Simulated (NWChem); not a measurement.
```tsv
	SMILES	formula	geometry optimised at
A	[Br][Cs]	CsBr	PBE0-D3(BJ)/def2-TZVP
B	FC(F)C	C2H4F2	PBE0/def2-SVP
C	NC[Si@H](F)Cl	CH5ClFNSi	B3LYP/6-31G* (spherical d)
D	C1=CCCC=CCC1	C8H12	PBE0/def2-SVP
```

### Question
Rank by dipole moment, lowest first, as NWChem gives it at M06-2X/def2-SVP; def2 core potentials past Kr. Flexible species stand in one conformer each, which need not be the lowest.

### Answer
D (0.00 D), C (1.55 D), B (2.17 D), A (10.86 D)
